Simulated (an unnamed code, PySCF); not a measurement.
Energy difference 3 R1 + R2 → 3 P1 + P2, each structure at its B3LYP-D3(BJ)/def2-TZVP stationary point, reached from a drawn start (curvature not checked).
P1: CH4 (SMILES C), charge 0, multiplicity 1.
R1: H2 (SMILES [H][H]), charge 0, multiplicity 1.
P2, SiH4 (SMILES [SiH4]) (charge 0, multiplicity 1):
```xyz
5

Si     0.000     0.000     0.000
H      0.855     0.855     0.855
H     -0.855    -0.855     0.855
H     -0.855     0.855    -0.855
H      0.855    -0.855    -0.855
```
R2, C3H10Si (SMILES C[SiH](C)C) (charge 0, multiplicity 1):
```xyz
14

Si     0.05755     0.21253     0.43993
C     -0.92349     1.37200    -0.66485
C      1.75364    -0.10946    -0.29960
C     -0.86881    -1.40502     0.66944
H      0.23182     0.85574     1.77146
H     -1.07221     0.93281    -1.65449
H     -1.90814     1.58270    -0.24206
H     -0.40620     2.32469    -0.79705
H      2.34437    -0.77051     0.33816
H      1.66635    -0.58272    -1.28083
H      2.31311     0.81988    -0.42610
H     -1.01621    -1.90797    -0.28957
H     -1.85262    -1.23810     1.11321
H     -0.31935    -2.08646     1.32245
```

```json
[
 {"level": "HF/cc-pV(D+d)Z", "reaction energy (eV)": "-1.703", "minus MP2/CBS(cc-pV(T+d)Z, cc-pV(Q+d)Z) + ΔCCSD(T)/cc-pV(T+d)Z": "-0.894"},
 {"level": "HF/cc-pV(Q+d)Z", "reaction energy (eV)": "-1.500", "minus MP2/CBS(cc-pV(T+d)Z, cc-pV(Q+d)Z) + ΔCCSD(T)/cc-pV(T+d)Z": "-0.690"},
 {"level": "PBE/def2-TZVPP", "reaction energy (eV)": "-0.914", "minus MP2/CBS(cc-pV(T+d)Z, cc-pV(Q+d)Z) + ΔCCSD(T)/cc-pV(T+d)Z": "-0.105"},
 {"level": "PBE-D4/def2-TZVPP", "reaction energy (eV)": "-0.764", "minus MP2/CBS(cc-pV(T+d)Z, cc-pV(Q+d)Z) + ΔCCSD(T)/cc-pV(T+d)Z": "0.046"},
 {"level": "revPBE/def2-TZVPP", "reaction energy (eV)": "-0.992", "minus MP2/CBS(cc-pV(T+d)Z, cc-pV(Q+d)Z) + ΔCCSD(T)/cc-pV(T+d)Z": "-0.182"},
 {"level": "r2SCAN-D3(BJ)/def2-TZVPP", "reaction energy (eV)": "-0.773", "minus MP2/CBS(cc-pV(T+d)Z, cc-pV(Q+d)Z) + ΔCCSD(T)/cc-pV(T+d)Z": "0.037"},
 {"level": "B3LYP-D4/def2-TZVPP", "reaction energy (eV)": "-0.924", "minus MP2/CBS(cc-pV(T+d)Z, cc-pV(Q+d)Z) + ΔCCSD(T)/cc-pV(T+d)Z": "-0.115"},
 {"level": "PBE0-D3(BJ)/def2-TZVPP", "reaction energy (eV)": "-0.840", "minus MP2/CBS(cc-pV(T+d)Z, cc-pV(Q+d)Z) + ΔCCSD(T)/cc-pV(T+d)Z": "-0.031"},
 {"level": "PBE0-D4/def2-TZVPP", "reaction energy (eV)": "-0.840", "minus MP2/CBS(cc-pV(T+d)Z, cc-pV(Q+d)Z) + ΔCCSD(T)/cc-pV(T+d)Z": "-0.030"},
 {"level": "BHLYP-D4/def2-TZVPP", "reaction energy (eV)": "-1.039", "minus MP2/CBS(cc-pV(T+d)Z, cc-pV(Q+d)Z) + ΔCCSD(T)/cc-pV(T+d)Z": "-0.230"},
 {"level": "M06-2X/def2-TZVPP", "reaction energy (eV)": "-0.737", "minus MP2/CBS(cc-pV(T+d)Z, cc-pV(Q+d)Z) + ΔCCSD(T)/cc-pV(T+d)Z": "0.072"},
 {"level": "CAM-B3LYP-D3(BJ)/def2-TZVPP", "reaction energy (eV)": "-1.000", "minus MP2/CBS(cc-pV(T+d)Z, cc-pV(Q+d)Z) + ΔCCSD(T)/cc-pV(T+d)Z": "-0.191"},
 {"level": "wB97X-V/def2-TZVPP", "reaction energy (eV)": "-0.890", "minus MP2/CBS(cc-pV(T+d)Z, cc-pV(Q+d)Z) + ΔCCSD(T)/cc-pV(T+d)Z": "-0.081"},
 {"level": "B2PLYP-D4/def2-TZVPP", "reaction energy (eV)": "-0.914", "minus MP2/CBS(cc-pV(T+d)Z, cc-pV(Q+d)Z) + ΔCCSD(T)/cc-pV(T+d)Z": "-0.105"},
 {"level": "MP2/cc-pV(Q+d)Z", "reaction energy (eV)": "-0.689", "minus MP2/CBS(cc-pV(T+d)Z, cc-pV(Q+d)Z) + ΔCCSD(T)/cc-pV(T+d)Z": "0.121"},
 {"level": "MP2/CBS(cc-pV(T+d)Z, cc-pV(Q+d)Z)", "reaction energy (eV)": "-0.654", "minus MP2/CBS(cc-pV(T+d)Z, cc-pV(Q+d)Z) + ΔCCSD(T)/cc-pV(T+d)Z": "0.156"},
 {"level": "SCS-MP2/cc-pV(Q+d)Z", "reaction energy (eV)": "-0.870", "minus MP2/CBS(cc-pV(T+d)Z, cc-pV(Q+d)Z) + ΔCCSD(T)/cc-pV(T+d)Z": "-0.061"},
 {"level": "CCSD/cc-pV(D+d)Z", "reaction energy (eV)": "-1.280", "minus MP2/CBS(cc-pV(T+d)Z, cc-pV(Q+d)Z) + ΔCCSD(T)/cc-pV(T+d)Z": "-0.470"},
 {"level": "CCSD(T)/cc-pV(D+d)Z", "reaction energy (eV)": "-1.201", "minus MP2/CBS(cc-pV(T+d)Z, cc-pV(Q+d)Z) + ΔCCSD(T)/cc-pV(T+d)Z": "-0.391"},
 {"level": "MP2/CBS(cc-pV(T+d)Z, cc-pV(Q+d)Z) + ΔCCSD(T)/cc-pV(T+d)Z", "reaction energy (eV)": "-0.809", "minus MP2/CBS(cc-pV(T+d)Z, cc-pV(Q+d)Z) + ΔCCSD(T)/cc-pV(T+d)Z": "0.000"}
]
```

 The comparison column counts from a level with limits of its own.

P less R. No zero-point or thermal terms.

Frozen-core correlation throughout. CBS(a, b) extrapolates the correlation energy as X⁻³ and adds the Hartree–Fock energy of set b.

Run with the unnamed code; PySCF for M06-2X and the D3/D4 terms. All values are computed, each at the level named.
